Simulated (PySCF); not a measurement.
**How methods differ on the excitation energy of Rn**

Rn [Rn] (1S) → Rn [Xe] 4f14 5d10 6s1 6p6 7p1 (3P), as a difference of total energies. Calculation: PySCF 2.14, in aug-cc-pVTZ-PP with ECP60MDF (6s5p4d2f, 55 functions); a scalar-relativistic core potential. Correlated levels: valence: 5s2 5p6 5d10 frozen. The calculations carry no spin-orbit coupling.

```csv
method,excitation energy (eV)
UHF,26.497
LDA,24.554
PBE,24.180
PBE0,24.991
r2SCAN,24.807
r2SCANh,25.055
BP86,24.255
M06,24.567
HSE06,24.914
MP2 (valence),25.192
SCS-MP2 (valence),24.950
```

Task: How much does correlation contribute at MP2 (valence)?

Result: 25.192 − (26.497) = -1.305 eV, measured against UHF.

The upper state lies above the first ionisation limit, where it may autoionise and the basis confines it. A Rydberg-like electron needs more diffuse functions than a valence basis has.

The promoted electron is Rydberg-like, and one or two diffuse shells describe it only roughly, which tends to raise the upper state.
